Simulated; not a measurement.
Ru(C5H4Et)2 (C14H18Ru). The state is a singlet with charge 0. Geometry r2SCAN-D4/def2-SVP.

```
atom   x (Å)   y (Å)   z (Å)
  C1   2.120  -0.176  -0.456
  C2   2.944  -1.427  -0.523
  C3   4.400  -1.141  -0.904
  C4   1.966   0.684   0.688
  C5   1.180   1.822   0.303
  C6   0.845   1.677  -1.085
  C7   1.426   0.450  -1.552
  C8  -2.121   0.176   0.451
  C9  -2.966   1.414   0.432
 C10  -4.425   1.125   0.795
 C11  -1.452  -0.383   1.598
 C12  -0.838  -1.621   1.210
 C13  -1.128  -1.842  -0.178
 C14  -1.919  -0.738  -0.643
Ru15   0.008   0.005   0.034
 H16   2.904  -1.939   0.453
 H17   2.493  -2.119  -1.255
 H18   4.874  -0.469  -0.171
 H19   4.461  -0.651  -1.889
 H20   4.992  -2.069  -0.948
 H21   2.381   0.497   1.680
 H22   0.892   2.652   0.949
 H23   0.258   2.377  -1.680
 H24   1.359   0.053  -2.566
 H25  -2.543   2.152   1.136
 H26  -2.910   1.875  -0.569
 H27  -4.502   0.686   1.802
 H28  -4.872   0.407   0.088
 H29  -5.033   2.043   0.777
 H30  -1.420   0.066   2.592
 H31  -0.259  -2.281   1.857
 H32  -0.808  -2.699  -0.772
 H33  -2.308  -0.608  -1.655
```

In the def2 sets Ru takes a core potential, while STO-3G treats all electrons; there is no spin–orbit coupling. Single mean-field runs in def2-TZVP are fitted with def2-universal-jkfit. Another isomer (singlet) lies 0.30 eV lower at PBE0-D4/def2-TZVP; other spin states weren't run for this one.

Q: Estimate the orbital energies around the gap (eV) with HF/STO-3G, r2SCAN-D4/def2-TZVP, PBE0-D4/def2-SVP, PBE0-D4/def2-TZVP, ωB97X-V/def2-TZVP.

A: 
```tsv
orbital	HF/STO-3G	r2SCAN-D4/def2-TZVP	PBE0-D4/def2-SVP	PBE0-D4/def2-TZVP	ωB97X-V/def2-TZVP
HOMO−5	-7.91	-7.12	-8.07	-8.05	-10.34
HOMO−4	-7.51	-5.99	-6.79	-6.78	-8.93
HOMO−3	-7.16	-5.69	-6.49	-6.48	-8.59
HOMO−2	-6.97	-4.80	-5.94	-5.93	-8.41
HOMO−1	-5.32	-4.77	-5.82	-5.87	-8.24
HOMO	-5.31	-4.73	-5.81	-5.85	-8.22
LUMO	8.93	-0.37	0.63	0.54	2.42
LUMO+1	9.12	-0.32	0.64	0.55	2.46
LUMO+2	10.11	0.45	1.24	0.86	2.62
LUMO+3	10.23	0.58	1.39	0.87	2.69
LUMO+4	10.25	0.81	1.45	1.22	2.75
LUMO+5	10.36	1.10	1.90	1.25	2.79
```

Run times: 5 timed runs behind this (inputs of 33 atoms) took 2.7 to 8 s of wall time each (median 4.9 s), on one NVIDIA H100 GPU, with 2 threads of AMD EPYC 7R13. Among them: PBE0-D4/def2-TZVP single point, 4 s; r2SCAN-D4/def2-TZVP single point, 4.9 s; PBE0-D4/def2-SVP single point, 7 s; wB97X-V/def2-TZVP single point, 8 s. Launch command: `dft run in.yaml --threads 2 --pin off --events-out ev --progress --plain --max-ram 22528MiB --backend cuda --devices 0, --max-vram 18GiB`. The times give a sense of scale, and aren't a controlled comparison. The hosts and some GPUs were shared, so the times are rough. The program was a development build.
